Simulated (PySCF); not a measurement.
Isomers of C4H9FSi. Computed, not measured: PySCF 2.14.0, density-fitted response routines, TDDFT wB97X-D/def2-SVPD, vertical, gas phase, core orbitals frozen in the response. Geometries: GFN2-xTB; one conformer of each isolated species. Triplets are in the Tamm–Dancoff approximation. 'Strongest' means the level of largest summed f among the lowest 8 singlets; it needn't be the same kind of state in each.

Question: Rank by computed lowest singlet excitation energy, highest first.
A. `[SiH2]1C[C@@H]([C@@H]1C)F`
B. `F[C@H]1CC[SiH2]C1`
C. `C[C@@H]1C[SiH2][C@@H]1F`
D. `F[SiH]1CCCC1`
E. `C[Si@H]1C[C@@H](F)C1`
F. `FC[C@@H]1CC[SiH2]1`

Answer: B (8.04 eV), E (7.76 eV), D (7.50 eV), A (7.18 eV), F (7.05 eV), C (6.82 eV).

```tsv
SMILES	S1 (eV)	f (S1)	α (au)	T1 (eV)	gap (eV)	strongest (eV)	S1 mainly
F[C@H]1CC[SiH2]C1	8.04	0.014	71.3	7.50	12.36	8.19	H→L (81%)
C[Si@H]1C[C@@H](F)C1	7.76	0.005	72.3	7.08	12.10	7.94	H-1→L+1 (53%)
F[SiH]1CCCC1	7.50	0.005	68.3	7.17	12.21	8.95	H→L (56%)
C[C@@H]1[SiH2]C[C@@H]1F	7.18	0.061	72.3	6.42	11.55	7.18	H→L (87%)
FC[C@@H]1CC[SiH2]1	7.05	0.022	72.6	6.48	11.57	8.43	H→L (59%)
C[C@@H]1C[SiH2][C@@H]1F	6.82	0.032	72.4	6.21	11.32	7.43	H→L (82%)
```

H and L stand for HOMO and LUMO.

- `F[C@H]1CC[SiH2]C1`: Löwdin shares by element: HOMO carbon 46% or more, silicon 21%, fluorine 6% (atoms not listed hold the other 27%); LUMO silicon 34%, hydrogen 15% or more, carbon 11% or more (atoms not listed hold the other 40%).
- `C[Si@H]1C[C@@H](F)C1`: Löwdin shares by element: HOMO carbon 54% or more, silicon 23%, hydrogen 4% or more (atoms not listed hold the other 19%); LUMO silicon 34%, carbon 20% or more, hydrogen 18% or more (atoms not listed hold the other 29%).
- `F[SiH]1CCCC1`: Löwdin shares by element: HOMO carbon 48% or more, silicon 20%, fluorine 7% (atoms not listed hold the other 26%); LUMO carbon 24% or more, silicon 18%, hydrogen 7% or more (atoms not listed hold the other 51%).
- `C[C@@H]1[SiH2]C[C@@H]1F`: Löwdin shares by element: HOMO carbon 52% or more, silicon 21% (atoms not listed hold the other 26%); LUMO silicon 37%, hydrogen 23% or more, carbon 10% or more (atoms not listed hold the other 29%).
- `FC[C@@H]1CC[SiH2]1`: Löwdin shares by element: HOMO carbon 50% or more, silicon 21% (atoms not listed hold the other 29%); LUMO silicon 34%, hydrogen 21% or more, carbon 11% or more (atoms not listed hold the other 34%).
- `C[C@@H]1C[SiH2][C@@H]1F`: Löwdin shares by element: HOMO carbon 38% or more, fluorine 20%, silicon 19% (atoms not listed hold the other 22%); LUMO silicon 37%, hydrogen 23% or more, carbon 11% or more (atoms not listed hold the other 29%).

Timing: 6 timed runs behind this (TDDFT wB97X-D/def2-SVPD; inputs of 15 atoms) took 32 to 63 s of wall time each (median 42 s), on one thread of Arm Neoverse N1 or Arm Neoverse V1 (where recorded). Some hosts were shared with other jobs, which can slow a run.
